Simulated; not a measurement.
The numbers below are computed, except where a source is named.
The actinium ion Ac2+, 87 electrons, occupied as [Hg] 6p5.75 7s1 7p0.25 (fractional occupations, a model configuration).

Code: a radial shooting solver on a logarithmic mesh with Libxc functionals. Model: scalar-relativistic Kohn-Sham, PBE, spin-unpolarised, spherical densities, finite nucleus; Fermi nuclear charge, rms radius 5.6697 fm.

Energy parts (Ry):
| part | energy |
|---|---|
| total | -51381.2545 |
| kinetic | 59579.4570 |
| electron-nucleus | -129241.1940 |
| Hartree | 19168.8040 |
| exchange-correlation | -888.3215 |

Orbitals (lengths in bohr, moments of r in powers of bohr; <r^-3> diverges for s and p1/2):
| orbital | occ. | eigenvalue (Ry) | <r^4> | <r^-3> |
|---|---|---|---|---|
| 1s | 2 | -7864.749 | 2.334e-07 | - |
| 2s | 2 | -1453.025 | 0.00003248 | - |
| 2p | 6 | -1221.141 | 0.00002864 | 41300 |
| 3s | 2 | -363.2320 | 0.001149 | - |
| 3p | 6 | -298.2520 | 0.001339 | 9889 |
| 3d | 10 | -238.7952 | 0.001031 | 1131 |
| 4s | 2 | -91.11837 | 0.02373 | - |
| 4p | 6 | -69.85230 | 0.03252 | 2550 |
| 4d | 10 | -47.40946 | 0.04156 | 263.8 |
| 4f | 14 | -23.26508 | 0.05182 | 57.68 |
| 5s | 2 | -20.44160 | 0.4573 | - |
| 5p | 6 | -14.02350 | 0.7573 | 571.0 |
| 5d | 10 | -7.03712 | 1.677 | 46.60 |
| 6s | 2 | -4.09924 | 11.30 | - |
| 6p | 5.75 | -2.56673 | 25.51 | 93.04 |
| 7s | 1 | -1.11793 | 311.9 | - |
| 7p | 0.25 | -0.78369 | 751.2 | 15.98 |

The highest occupied level is 7p at -10.663 eV. Summed over all electrons, <r^2> = 71.94 bohr^2, which gives a Langevin (diamagnetic) susceptibility term of -57 x 10^-6 cm^3/mol.

Run on one thread of a shared host, so times are rough (Intel(R) Xeon(R) Platinum 8488C): 0.19 s of CPU time, 0.19 s wall, 15 iterations on 2338 mesh points.
